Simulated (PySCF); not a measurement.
Dipole response of Rn²⁺ (radon, charge +2)

[Xe] 4f14 5d10 6s2 6p4, high-spin 3P determinant. Calculation: PySCF 2.14, in aug-cc-pwCVTZ-PP with ECP60MDF (8s7p6d4f1g, 96 functions); a scalar-relativistic core potential. Coupled (time-dependent) response in atomic units; α is the mean over directions.

```csv
method,mean α (bohr³),"α xx, yy, zz",C₆ (like pair),S(−4)
TPSSh,15.41,"15.04, 16.16, 15.04",132.9,35.89
BLYP,15.51,"15.11, 16.32, 15.11",132.7,37.43
```

S(−4) is the Cauchy moment in α(ω) = α(0) + S(−4) ω² + …

Spin-orbit coupling is absent.

α(iu) at TPSSh:

```json
{"u (hartree)": "0", "α(iu) (bohr³)": "15.41"}
{"u (hartree)": "0.0500", "α(iu) (bohr³)": "15.32"}
{"u (hartree)": "0.100", "α(iu) (bohr³)": "15.06"}
{"u (hartree)": "0.200", "α(iu) (bohr³)": "14.12"}
{"u (hartree)": "0.300", "α(iu) (bohr³)": "12.83"}
{"u (hartree)": "0.500", "α(iu) (bohr³)": "10.07"}
{"u (hartree)": "0.750", "α(iu) (bohr³)": "7.338"}
{"u (hartree)": "1.00", "α(iu) (bohr³)": "5.519"}
{"u (hartree)": "1.50", "α(iu) (bohr³)": "3.497"}
{"u (hartree)": "2.00", "α(iu) (bohr³)": "2.472"}
{"u (hartree)": "3.00", "α(iu) (bohr³)": "1.465"}
{"u (hartree)": "5.00", "α(iu) (bohr³)": "0.6963"}
```

A single London oscillator, α(iu) = α/(1 + u²/ω²), gives C₆ = (3/4) ω α². Matching the computed C₆ needs ω = 4 × 132.9 / (3 × 15.41²) = 0.746 hartree.

For an ion, C₆ is the dispersion term alone; charge-induced terms of lower order in 1/R come first.

The components differ because the open shell of this determinant is not spherical; for a pure term their mean is the scalar polarisability.

Energies and moments cover only the electrons outside the core potential. Spin-orbit coupling is strong in this species (close to jj coupling), so the high-spin LS determinant is a model state, not a physical level.
